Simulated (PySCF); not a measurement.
Ionisation energy of Rn by level of theory

Rn [Rn] (1S) → Rn⁺ [Xe] 4f14 5d10 6s2 6p5 (2P), as a difference of total energies. Computed with PySCF 2.14 in aug-cc-pwCVTZ-PP with ECP60MDF (8s7p6d4f1g, 96 functions), with a scalar-relativistic core potential. Correlated levels: valence: 5s2 5p6 5d10 frozen. The calculations carry no spin-orbit coupling.

```
           method  ionisation energy (eV)  difference from reference (eV)
              UHF                  10.740                          -0.008
    MP2 (valence)                  11.532                          +0.784
SCS-MP2 (valence)                  11.475                          +0.727
   CCSD (valence)                  11.458                          +0.710
CCSD(T) (valence)                  11.504                          +0.756
```

Reference: 10.748 eV (measured; NIST Atomic Spectra Database, ionization energies).

The reference lies between the lowest fine-structure levels, while these numbers refer to the centres of the terms.

Errors of the correlated levels include the incompleteness of this basis and the frozen core.
